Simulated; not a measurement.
Values are calculated unless marked as measured or tabulated.
All-electron atom: the rhodium ion Rh2+ in [Kr] 4d6.5 5s0.5 (fractional occupations, a model configuration). Level of theory: non-relativistic Kohn-Sham, exchange-only B88, spin-polarised, spherical densities, point nucleus; open shells are filled with parallel spins first (spin-orbit coupling, left out, can overturn this in heavy ions); relativity is left out, which matters for an element this heavy (a radial shooting solver on a logarithmic mesh with Libxc functionals).

Unscreened Slater integrals over Kohn-Sham orbitals (cm^-1). They are taken over the spin-up orbitals.

F0(5s,5s): 73397
F0(5s,4d): 88577
G2(5s,4d): 14673
F0(5s,4p): 91776
G1(5s,4p): 6331.3
F0(5s,4s): 92502
G0(5s,4s): 4273.9
F0(4d,4d): 141260
F2(4d,4d): 70511
F4(4d,4d): 46062
F0(4d,4p): 158100
F2(4d,4p): 78085
G1(4d,4p): 98276
G3(4d,4p): 60046
F0(4d,4s): 162370
G2(4d,4s): 72854
F0(4p,4p): 182280
F2(4p,4p): 95765
F0(4p,4s): 188850
G1(4p,4s): 128880
F0(4s,4s): 196260

Derived for the open shells (J is the average intra-shell exchange parameter used in DFT+U). 4d: Racah B = F2/49 - 5 F4/441 = 916.8 cm^-1, C = 35 F4/441 = 3656 cm^-1, C/B = 3.99, F4/F2 = 0.653, J = (F2 + F4)/14 = 8327 cm^-1.

Cost: the calculation behind this took 0.16 s of wall time on one thread (processor not recorded).
